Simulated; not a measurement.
Species: Ra12+. Configuration: [Xe] 4f13 5d9 (not the ground configuration).

Calculated with a radial shooting solver on a logarithmic mesh with Libxc functionals: scalar-relativistic Kohn-Sham, r2SCAN, spin-polarised, spherical densities, finite nucleus; open shells are filled with parallel spins first (spin-orbit coupling, left out, can overturn this in heavy ions); meta-GGA in the generalised Kohn-Sham scheme; Fermi nuclear charge, rms radius 5.7211 fm.

Energy parts (hartree):
total: -24917.3946
kinetic: 28785.1948
electron-nucleus: -62078.7512
Hartree: 8805.1157
exchange-correlation: -428.9540

Orbitals (lengths in bohr, moments of r in powers of bohr; <r^-3> diverges for s and p1/2):
orbital	occ.	eigenvalue (hartree)	<r^-3>
1s up	1	-3838.588	-
1s down	1	-3838.588	-
2s up	1	-713.0912	-
2s down	1	-713.0794	-
2p up	3	-602.2205	39420
2p down	3	-602.2105	39420
3s up	1	-183.2952	-
3s down	1	-183.2407	-
3p up	3	-152.0252	9421
3p down	3	-151.9677	9426
3d up	5	-122.9006	1084
3d down	5	-122.8521	1084
4s up	1	-50.95298	-
4s down	1	-50.86825	-
4p up	3	-40.63032	2439
4p down	3	-40.55143	2435
4d up	5	-29.55454	254.8
4d down	5	-29.47475	254.3
4f up	7	-17.65039	55.80
4f down	6	-17.56236	55.72
5s up	1	-15.96359	-
5s down	1	-15.89806	-
5p up	3	-12.77056	565.6
5p down	3	-12.70598	565.1
5d up	5	-9.14859	50.64
5d down	4	-9.08677	50.49

The highest occupied level is 5d down at -247.26 eV. Summed over all electrons, <r^2> = 19.58 bohr^2, which gives a Langevin (diamagnetic) susceptibility term of -15.5 x 10^-6 cm^3/mol. The electron density at the nucleus is 4.845e+06 e/bohr^3 (large components only). Spin moment in Bohr magnetons: 2. The density falls to 0.001 e/bohr^3 at r = 2.16 bohr.

The calculation behind this needed 0.19 s (wall time) on one thread (processor not recorded).
